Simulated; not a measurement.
[closo-1-(OMe)B7H6]2- (CH₉B₇O²⁻), relaxed as a singlet with RKS PBE-D4/def2-SVPD, starting from the GFN2-xTB geometry. Force threshold 0.02 eV/Å.

A multiply charged anion in the gas phase is held together partly by the finite basis. The highest occupied level of the charge -2 singlet lies above zero (up to 3.43 eV). The electron is either unbound and held by the finite basis, or the level is raised by self-interaction error.

Start:

Cartesian coordinates in Å:
```
B -0.943 -1.068 -0.042
B 0.669 -1.130 0.260
B -0.046 0.495 -0.037
B 0.288 0.502 -1.785
B 1.433 -0.176 -0.826
B 0.152 -1.269 -1.465
B -1.181 -0.066 -1.313
H -1.826 -1.689 0.589
H 1.213 -1.807 1.162
O -0.181 1.718 0.940
C -0.180 1.373 2.256
H -1.020 0.700 2.528
H -0.272 2.286 2.889
H 0.749 0.852 2.567
H 0.496 1.283 -2.731
H 2.665 0.008 -0.906
H 0.259 -2.232 -2.250
H -2.274 0.221 -1.837
```

| step | energy (eV) | largest force component (eV/Å) | SCF passes |
| --- | --- | --- | --- |
| 1 | -7949.5258 | 2.146 | 22 |
| 2 | -7949.6762 | 0.999 | 20 |
| 3 | -7949.7288 | 0.196 | 20 |
| 4 | -7949.7311 | 0.096 | 22 |
| 5 | -7949.7315 | 0.024 | 22 |
| 6 | -7949.7318 | 0.007 | 20 |
| 7 (rejected) | -7949.7291 | 0.313 | 26 |
| 8 | -7949.7324 | 0.015 | 20 |
| 9 (rejected) | -7949.7321 | 0.144 | 19 |
| 10 | -7949.7327 | 0.023 | 20 |
| 11 | -7949.7327 | 0.052 | 20 |
| 12 | -7949.7328 | 0.029 | 22 |
| 13 | -7949.7329 | 0.007 | 21 |

Force components are those of the run's own axes.

End:

```xyz
18

B    -0.9146   -1.0522    0.0241
B     0.7396   -1.1374    0.2728
B     0.0212    0.5265   -0.0195
B     0.2911    0.5182   -1.8143
B     1.4853   -0.1744   -0.8688
B     0.1438   -1.2700   -1.4497
B    -1.1915   -0.0357   -1.2708
H    -1.7690   -1.6478    0.6808
H     1.2994   -1.8059    1.1420
O    -0.0569    1.6719    0.8969
C    -0.2433    1.3400    2.2329
H    -1.1925    0.7670    2.4050
H    -0.2848    2.2753    2.8465
H     0.5821    0.6949    2.6344
H     0.4723    1.2875   -2.7571
H     2.6966    0.0044   -0.9915
H     0.2102   -2.2252   -2.2227
H    -2.2890    0.2627   -1.7408
```

By distances, no bond broke or formed. The bond that changes most is B3–O10, from 1.57 to 1.47 Å (atoms count from 1).

The force fell under the threshold at step 6, but the optimiser went on. No frequencies were taken in this run, so the end may be a saddle point.

Run time 60 s (4 threads of Intel Xeon Platinum 8259CL on a shared host).
